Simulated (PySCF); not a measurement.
How do the members of this family differ from one of them?

PySCF, wB97X-D/def2-SVPD, density fitting, gas phase; each molecule at its own PBE0-D3(BJ)/def2-SVP geometry, one conformer. Singlet excitations by full TDDFT with frozen cores, triplets by Tamm–Dancoff TDDFT and ionisation energies by ΔSCF, from the lowest of the holes tried. 

Torsions of the conformers computed, which needn't be the lowest (atom-mapped SMILES):
- `[O:1]=[C:2]([OH:3])[GeH3:4]`: H–O3–C2–O1 0°
- `[CH3:1][C:2](=[O:3])[GeH2:4][C:5](=[O:6])[OH:7]`: C1–C2–Ge4–C5 -56°, C2–Ge4–C5–O6 39°, H–O7–C5–Ge4 180°
- `[CH3:1][CH:2]([CH3:3])[O:4][GeH2:5][C:6](=[O:7])[OH:8]`: C1–C2–O4–Ge5 -128°, C2–O4–Ge5–C6 66°, O4–Ge5–C6–O7 177°, H–O8–C6–Ge5 180°
- `[O:1]=[C:2]([OH:3])[GeH2:4][CH2:5][F:6]`: O1–C2–Ge4–C5 35°, C2–Ge4–C5–F6 71°, H–O3–C2–O1 0°
- `[CH2:1]=[N:2][GeH2:3][C:4](=[O:5])[OH:6]`: C1–N2–Ge3–C4 -1°, N2–Ge3–C4–O5 9°, H–O6–C4–Ge3 180°
- `[O:1]=[C:2]([OH:3])[GeH2:4][CH2:5][Cl:6]`: O1–C2–Ge4–C5 52°, C2–Ge4–C5–Cl6 65°, H–O3–C2–O1 0°

The conformers of `O=[C](O)[GeH2][N]1CCCC1` aren't listed.

Reference: `O=[C](O)[GeH3]`, with HOMO energy -9.88 eV, LUMO energy 1.14 eV, lowest singlet excitation 5.25 eV, lowest triplet excitation 4.64 eV, mean polarisability 52.2 au and vertical ionisation energy 10.33 eV.

Changes against it:

```json
{"molecule": "O=[C](O)[GeH2][CH2]F", "change": "H on Ge → CH2F", "Δ HOMO energy (eV)": "-0.02", "Δ LUMO energy (eV)": "-0.07", "Δ lowest singlet excitation (eV)": "0.00", "Δ lowest triplet excitation (eV)": "0.00", "Δ mean polarisability (au)": "+11.5", "Δ vertical ionisation energy (eV)": "-0.05"}
{"molecule": "O=[C](O)[GeH2][N]1CCCC1", "change": "H on Ge → N-pyrrolidinyl", "Δ HOMO energy (eV)": "+1.69", "Δ LUMO energy (eV)": "-0.02", "Δ lowest singlet excitation (eV)": "-0.51", "Δ lowest triplet excitation (eV)": "-0.45", "Δ mean polarisability (au)": "+50.1", "Δ vertical ionisation energy (eV)": "-2.16"}
{"molecule": "C=[N][GeH2][C](=O)O", "change": "H on Ge → N=CH2", "Δ HOMO energy (eV)": "+1.03", "Δ LUMO energy (eV)": "-0.19", "Δ lowest singlet excitation (eV)": "-1.01", "Δ lowest triplet excitation (eV)": "-0.99", "Δ mean polarisability (au)": "+17.0", "Δ vertical ionisation energy (eV)": "-1.21"}
{"molecule": "O=[C](O)[GeH2][CH2]Cl", "change": "H on Ge → CH2Cl", "Δ HOMO energy (eV)": "-0.04", "Δ LUMO energy (eV)": "-0.13", "Δ lowest singlet excitation (eV)": "0.00", "Δ lowest triplet excitation (eV)": "+0.01", "Δ mean polarisability (au)": "+23.5", "Δ vertical ionisation energy (eV)": "-0.12"}
```

Rows whose labels were lost:

```json
{"row": "P", "Δ HOMO energy (eV)": "+0.39", "Δ LUMO energy (eV)": "-0.05", "Δ lowest singlet excitation (eV)": "-0.07", "Δ lowest triplet excitation (eV)": "-0.08", "Δ mean polarisability (au)": "+38.1", "Δ vertical ionisation energy (eV)": "-0.67"}
{"row": "Q", "Δ HOMO energy (eV)": "+0.96", "Δ LUMO energy (eV)": "-0.70", "Δ lowest singlet excitation (eV)": "-1.57", "Δ lowest triplet excitation (eV)": "-1.54", "Δ mean polarisability (au)": "+26.4", "Δ vertical ionisation energy (eV)": "-1.16"}
```

Problem. Which row belongs to which of `C[C](=O)[GeH2][C](=O)O` (H on Ge → COCH3) and `CC(C)[O][GeH2][C](=O)O` (H on Ge → OiPr)?

Solution. P = `CC(C)[O][GeH2][C](=O)O` and Q = `C[C](=O)[GeH2][C](=O)O`. P and Q are told apart most clearly by the lowest singlet excitation (-0.07 against -1.57 eV).

Timing: 7 timed runs behind this (TDDFT wB97X-D/def2-SVPD; inputs of 8 to 20 atoms) took 27 s to 5 min of wall time each (median 2.7 min), on one thread of Arm Neoverse N1 or Arm Neoverse V2 (where recorded). Some hosts were shared with other jobs.
